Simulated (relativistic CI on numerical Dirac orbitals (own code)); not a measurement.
## Lr XLVI: q coefficients and field-shift factors

These numbers are calculated, not measured: Dirac-Coulomb-Breit CI, KLI orbitals optimised for each configuration, derivatives by finite differences, unscaled Slater integrals, QED left out (own radial code, finite nucleus).

CI space (outside the closed core [Ar] 3d10 4s2): 4p6 4d10 4f12, 4p6 4d9 4f13, 4p6 4d10 4f11 5s, 4p6 4d8 4f14, 4p6 4d10 4f10 5s2, 4p6 4d10 4f11 5p, 4p5 4d10 4f13, 4p6 4d10 4f11 5d. Levels of other configurations are missing.

With x = (α/α₀)² − 1 an excitation energy changes as ω = ω₀ + qx; K = 2q/ω₀ is the relative enhancement. Terms are leading LS components, so labels can repeat. The field-shift factor is F = δν/δ⟨r²⟩ for the transition from the lowest level.

Lowest level 4p6 4d10 4f12 3H_6.

```tsv
Level	ω₀ (cm⁻¹)	q (cm⁻¹)	K	F (GHz/fm²)
4p6 4d10 4f12 3F_4	14667	-1244	-0.17	0.328
4p6 4d10 4f12 1D_2	71995	2988	0.083	3.51
4p6 4d10 4f12 3P_0	164818	10870	0.132	9.25
4p6 4d10 4f12 3H_5	181863	173600	1.91	38.1
4p6 4d10 4f12 1G_4	200510	174600	1.74	39
4p6 4d10 4f12 3F_3	205735	175400	1.71	39.3
4p6 4d10 4f12 3P_2	256749	176800	1.38	41.9
4p6 4d10 4f12 1I_6	270245	167100	1.24	41.1
4p6 4d10 4f12 3P_1	291623	177300	1.22	43.3
4p6 4d10 4f12 3H_4	379878	349200	1.84	77.3
4p6 4d10 4f12 1D_2	430077	346400	1.61	78.8
4p6 4d10 4f12 1S_0	551495	342400	1.24	84.2
4p6 4d10 4f11 5s 5I°_8	2703869	-3.063e+06	-2.27	13900
```

At this charge energies of transitions that change n are usually good to better than 1 %, and those within a shell (Δn = 0) to a few per cent.
